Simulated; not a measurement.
System: CdTe (charge 0, singlet). 
Structure (B3LYP-D3(BJ)/def2-TZVP minimum search):
SMILES: [Cd]=[Te]
```xyz
2

Cd     0.0000     0.0000    -1.3440
Te     0.0000     0.0000     1.2406
```
Charge 0, spin multiplicity 1.

Quantity: vertical electron affinity (to the doublet state of charge -1; a negative value means that the extra electron is unbound and the number depends on the basis; each state is the SCF solution reached for its spin; for the singlet the Hartree-Fock reference is unstable and T1 is 0.022), in eV. Correlated levels leave the core frozen; radicals and triplets are spin-unrestricted; no spin-orbit term is included. The frozen core is the preceding noble-gas configuration, with the filled d and f shells of earlier blocks. Elements after Kr use the def2 effective core potentials (scalar-relativistic). Anions need diffuse functions: plain sets have none, and the def2-D sets add few, on some elements no p functions. CBS(X,Y): correlation extrapolated as X^-3; Hartree-Fock from the larger set. The bracket is a focal-point correction in the basis named.

```
level                                                          program  vertical electron affinity (eV)
-------------------------------------------------------------  -------  -------------------------------
SVWN5/def2-TZVPD                                               unnamed                             2.46
PBE/def2-TZVPD                                                 unnamed                             2.28
r2SCAN/def2-TZVPD                                              unnamed                             2.46
wB97M-V/def2-TZVPD                                             unnamed                             2.35
wB97X/def2-TZVPD                                               unnamed                             2.37
MP2/def2-SVPD                                                  unnamed                             2.15
MP2/def2-TZVPPD                                                unnamed                             2.14
RI-MP2/def2-QZVPPD                                             unnamed                             2.21
RI-MP2/CBS(def2-TZVPPD,def2-QZVPPD)                            unnamed                             2.26
SCS-MP2/def2-QZVPPD                                            unnamed                             2.13
CCSD/def2-SVPD                                                 unnamed                             2.18
CCSD/def2-TZVPPD                                               unnamed                             2.20
CCSD/def2-QZVPPD                                               unnamed                             2.29
CCSD/CBS(def2-TZVPPD,def2-QZVPPD)                              unnamed                             2.36
CCSD(T)/def2-SVPD                                              unnamed                             2.16
CCSD(T)/def2-QZVPPD                                            unnamed                             2.28
RI-MP2/CBS(def2-TZVPPD,def2-QZVPPD)+[CCSD(T)-MP2]/def2-SVPD    unnamed                             2.27
RI-MP2/CBS(def2-TZVPPD,def2-QZVPPD)+[CCSD(T)-MP2]/def2-TZVPPD  unnamed                             2.30
RI-MP2/CBS(def2-TZVPPD,def2-QZVPPD)+[CCSD(T)-MP2]/def2-QZVPPD  unnamed                             2.33
CCSD(T)/CBS(def2-TZVPPD,def2-QZVPPD)                           unnamed                             2.35
```
